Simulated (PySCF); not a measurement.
Isomers of C8H11P, mass 138.060 u with the commonest isotopes. Method: PBE0-D3(BJ)/def2-SVP geometry optimisation, gas phase in PySCF. One conformer each, none proved a minimum here; rigid rotors.

Question: Order these by dipole moment, smallest first.
A. `[CH3:1][CH2:2][c:3]1[cH:4][cH:5][p:6][c:7]([CH3:8])[cH:9]1` with C1–C2–C3–C4 -87°
B. `[CH3:1][CH:2]([CH3:3])[c:4]1[cH:5][cH:6][cH:7][cH:8][p:9]1` with C1–C2–C4–C5 -122°
C. `[CH2:1]=[CH:2][c:3]1[cH:4][pH:5][c:6]([CH3:7])[c:8]1[CH3:9]` with C1–C2–C3–C4 -28°
D. `[CH3:1][CH2:2][c:3]1[cH:4][cH:5][c:6]([CH3:7])[cH:8][p:9]1` with C1–C2–C3–C4 -82°

Answer: C (1.21 D), B (1.45 D), D (1.81 D), A (2.07 D).

Question: Order these by rotational constant A, largest first.
A. `[CH3:1][CH2:2][c:3]1[cH:4][cH:5][c:6]([CH3:7])[cH:8][p:9]1` with C1–C2–C3–C4 -82°
B. `[CH3:1][CH2:2][c:3]1[cH:4][cH:5][p:6][c:7]([CH3:8])[cH:9]1` with C1–C2–C3–C4 -87°
C. `[CH3:1][CH:2]([CH3:3])[c:4]1[cH:5][cH:6][cH:7][cH:8][p:9]1` with C1–C2–C4–C5 -122°
D. `[CH2:1]=[CH:2][c:3]1[cH:4][pH:5][c:6]([CH3:7])[c:8]1[CH3:9]` with C1–C2–C3–C4 -28°

Answer: A (2943 MHz), C (2581 MHz), B (2366 MHz), D (2165 MHz).

Question: Order these by radius of gyration √(Σ m r²/M), smallest first.
A. `[CH3:1][CH2:2][c:3]1[cH:4][cH:5][c:6]([CH3:7])[cH:8][p:9]1` with C1–C2–C3–C4 -82°
B. `[CH2:1]=[CH:2][c:3]1[cH:4][pH:5][c:6]([CH3:7])[c:8]1[CH3:9]` with C1–C2–C3–C4 -28°
C. `[CH3:1][CH:2]([CH3:3])[c:4]1[cH:5][cH:6][cH:7][cH:8][p:9]1` with C1–C2–C4–C5 -122°

Answer: C (2.153 Å), B (2.223 Å), A (2.275 Å).

```json
{"SMILES": "CCc1ccc(C)cp1", "point group": "C1", "Ia (u·Å²)": "171.73", "Ib (u·Å²)": "567.16", "Ic (u·Å²)": "690.80", "κ": "-0.86", "μa (D)": "0.77", "μb (D)": "1.64", "μc (D)": "0.03"}
{"SMILES": "CC(C)c1ccccp1", "point group": "near Cs", "Ia (u·Å²)": "195.82", "Ib (u·Å²)": "498.52", "Ic (u·Å²)": "586.09", "κ": "-0.82", "μa (D)": "0.31", "μb (D)": "1.41", "μc (D)": "0.04"}
{"SMILES": "CCc1ccpc(C)c1", "point group": "C1", "Ia (u·Å²)": "213.56", "Ib (u·Å²)": "521.86", "Ic (u·Å²)": "688.75", "κ": "-0.71", "μa (D)": "1.87", "μb (D)": "0.87", "μc (D)": "0.23"}
{"SMILES": "C=Cc1c[pH]c(C)c1C", "point group": "C1", "Ia (u·Å²)": "233.46", "Ib (u·Å²)": "456.84", "Ic (u·Å²)": "674.40", "κ": "-0.50", "μa (D)": "0.02", "μb (D)": "1.09", "μc (D)": "0.53"}
```

Run times: 4 timed runs behind this (PBE0-D3(BJ)/def2-SVP geometry optimisation; inputs of 20 atoms) took 1.8 to 2.9 min of wall time each, on one thread of Arm Neoverse V1. The hosts were shared, so the times are rough.
